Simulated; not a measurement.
Correlation energies from several functionals, in hartree. Species: No2+ [Rn] 5f14; N4+ [He] 2s1; Eu22+ [Kr] 4d5; Ac86+ [He] 2s1. All-electron calculation, non-relativistic Kohn-Sham, exchange-only B88, spin-polarised, spherical densities, point nucleus. Program: a radial shooting solver on a logarithmic mesh with Libxc functionals. Every spin shell is full or empty, so the densities are truly spherical. Functionals are evaluated on that one density, not self-consistently.

functional     No2+        N4+    Eu22+      Ac86+
PW92        -10.911   -0.21464  -4.5849   -0.41028
VWN5        -10.953   -0.21566  -4.6036   -0.41076
PZ          -10.924   -0.21384  -4.5815   -0.41114
Wigner      -5.4569   -0.11381  -2.1765   -0.12003
PBEsol      -7.3201  -0.073755  -2.7010  -0.077982
LYP         -5.6076  -0.074483  -2.2333  -0.097034
AM05        -10.339   -0.18787  -4.2812   -0.35926
OP (B88)    -5.5374  -0.078151  -2.1952  -0.092309
B95         -8.2373  -0.077230  -3.1304   -0.14486
Tao-Mo      -6.4645  -0.039750  -2.2967  -0.041693

Cost: 4 timed runs behind this took 0.09 to 0.49 s of wall time each, on one thread (processor not recorded).
